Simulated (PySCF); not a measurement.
Simulated absorption spectrum

C8H9 (charge +1).
Cartesian coordinates in Å at the GFN2-xTB level; atoms count from 1:
```xyz
17
C8H9 angstrom
C     -3.4880    1.4733    0.7915
C     -2.3565    1.3535    0.4167
C     -0.9909    1.1998   -0.0320
C     -0.3295   -0.0463    0.3869
C     -1.0440   -1.0107    1.2137
C      0.9565   -0.2908   -0.0123
C      2.1013   -0.5304   -0.3641
C      3.4269   -0.8029   -0.7730
H     -4.4823    1.6034    1.1043
H     -0.3947    2.0564    0.3160
H     -0.9525    1.2772   -1.1287
H     -0.4545   -1.8910    1.4542
H     -1.3856   -0.5186    2.1305
H     -1.9716   -1.2983    0.7071
H      3.6836   -1.8502   -0.6137
H      3.5652   -0.5319   -1.8216
H      4.1096   -0.1803   -0.1874
```

Computed, not measured: TDDFT B3LYP/def2-SVPD, vertical, gas phase, core orbitals frozen in the response (PySCF).

Broadening: Gaussians 0.25 eV wide at half height, area fixed by f = 4.319×10⁻⁹ ∫ε dν̃. The width is an assumption, not a result. The curve ends short of the highest state used, and states not computed would add to its high-energy end.

```json
{"E (eV)": "1.93", "ε (L mol⁻¹ cm⁻¹)": "0"}
{"E (eV)": "2.07", "ε (L mol⁻¹ cm⁻¹)": "4"}
{"E (eV)": "2.22", "ε (L mol⁻¹ cm⁻¹)": "283"}
{"E (eV)": "2.36", "ε (L mol⁻¹ cm⁻¹)": "3453"}
{"E (eV)": "2.51", "ε (L mol⁻¹ cm⁻¹)": "7539"}
{"E (eV)": "2.65", "ε (L mol⁻¹ cm⁻¹)": "2587"}
{"E (eV)": "2.79", "ε (L mol⁻¹ cm⁻¹)": "162"}
{"E (eV)": "2.94", "ε (L mol⁻¹ cm⁻¹)": "9"}
{"E (eV)": "3.08", "ε (L mol⁻¹ cm⁻¹)": "2"}
{"E (eV)": "3.22", "ε (L mol⁻¹ cm⁻¹)": "0"}
{"E (eV)": "3.37", "ε (L mol⁻¹ cm⁻¹)": "0"}
{"E (eV)": "3.51", "ε (L mol⁻¹ cm⁻¹)": "0"}
{"E (eV)": "3.66", "ε (L mol⁻¹ cm⁻¹)": "0"}
{"E (eV)": "3.80", "ε (L mol⁻¹ cm⁻¹)": "0"}
{"E (eV)": "3.94", "ε (L mol⁻¹ cm⁻¹)": "0"}
{"E (eV)": "4.09", "ε (L mol⁻¹ cm⁻¹)": "0"}
{"E (eV)": "4.23", "ε (L mol⁻¹ cm⁻¹)": "0"}
{"E (eV)": "4.37", "ε (L mol⁻¹ cm⁻¹)": "1"}
{"E (eV)": "4.52", "ε (L mol⁻¹ cm⁻¹)": "218"}
{"E (eV)": "4.66", "ε (L mol⁻¹ cm⁻¹)": "6071"}
{"E (eV)": "4.81", "ε (L mol⁻¹ cm⁻¹)": "31162"}
{"E (eV)": "4.95", "ε (L mol⁻¹ cm⁻¹)": "23682"}
{"E (eV)": "5.09", "ε (L mol⁻¹ cm⁻¹)": "3162"}
{"E (eV)": "5.24", "ε (L mol⁻¹ cm⁻¹)": "53"}
{"E (eV)": "5.38", "ε (L mol⁻¹ cm⁻¹)": "3"}
{"E (eV)": "5.52", "ε (L mol⁻¹ cm⁻¹)": "57"}
{"E (eV)": "5.67", "ε (L mol⁻¹ cm⁻¹)": "206"}
{"E (eV)": "5.81", "ε (L mol⁻¹ cm⁻¹)": "112"}
{"E (eV)": "5.96", "ε (L mol⁻¹ cm⁻¹)": "9"}
{"E (eV)": "6.10", "ε (L mol⁻¹ cm⁻¹)": "0"}
```

(1) Locate the maxima and give the states behind the curve.

(2) Coming from long wavelengths, where does ε first pass 100 L mol⁻¹ cm⁻¹?

(3) Does any computed singlet lie in the visible range?

(4) On this curve, what absorbance would a 10⁻⁵ mol/L sample give at 450 nm over a 1 cm path?

## Answers

(1) 497 nm (2.50 eV), ε about 7600, made up of S2 (100%); 255 nm (4.86 eV), ε about 34000, made up of S4 (100%); 218 nm (5.69 eV), ε about 210, made up of S5 (100%) (ε in L mol⁻¹ cm⁻¹; maxima over ε = 5, shares over 10%). The states used: S1 2.31 eV (f 0.0001); S2 2.49 eV (f 0.071); S3 2.89 eV (f 0.0001); S4 4.86 eV (f 0.320); S5 5.69 eV (f 0.0019); S6 6.40 eV (f 0.0000); S7 6.57 eV (f 0.0007); S8 6.70 eV (f 0.059).

(2) At about 569 nm (2.18 eV), 0.12 eV below S1.

(3) 3 computed singlets (S1 to S3) lie in the visible range (380 to 750 nm), the largest f among them at 497 nm, f = 0.071; light of that wavelength is blue-green to green, and its complementary colour is red to purple; a Tamm–Dancoff triplet lies at 589 nm, without intensity as long as spin–orbit coupling is left out.

(4) 450 nm is 2.755 eV, where ε is about 370 L mol⁻¹ cm⁻¹, so A = ε c l ≈ 0.0037 (Beer–Lambert, with the gas-phase spectrum and the assumed width).

One conformer stands for the species.

The TDDFT B3LYP/def2-SVPD run behind this (17 atoms in its input) took 41 s of wall time on one thread (processor not recorded).
